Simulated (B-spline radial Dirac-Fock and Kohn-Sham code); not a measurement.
## Diagram lines of Bh

System: the Bh atom in the configuration [Rn] 5f14 6d5 7s1 7p1 (not the ground configuration).

Calculated with a radial atomic solver, using relaxed Dirac-Fock hole states (ΔSCF) with Breit and QED corrections and a finite nucleus. A line energy is the difference of two single-hole energies; the list is a selection of electric-dipole transitions between resolved j subshells. Correlation and solid-state effects are left out.

```tsv
line	energy (eV)	wavelength (Å)
Kβ2' (K-N3)	167090.5	0.074202
Kβ2'' (K-N2)	166528.5	0.074452
Kβ1 (K-M3)	162307.6	0.076388
Kβ3 (K-M2)	160312.1	0.077339
Kα1 (K-L3)	144386.0	0.085870
Kα2 (K-L2)	136103.4	0.091096
Lγ4 (L1-O3)	33398.4	0.37123
Lγ6 (L2-O4)	32500.7	0.38148
Lγ3 (L1-N3)	32032.3	0.38706
Lγ2 (L1-N2)	31470.3	0.39397
Lγ1 (L2-N4)	31342.9	0.39557
Lγ5 (L2-N1)	30195.1	0.41061
```
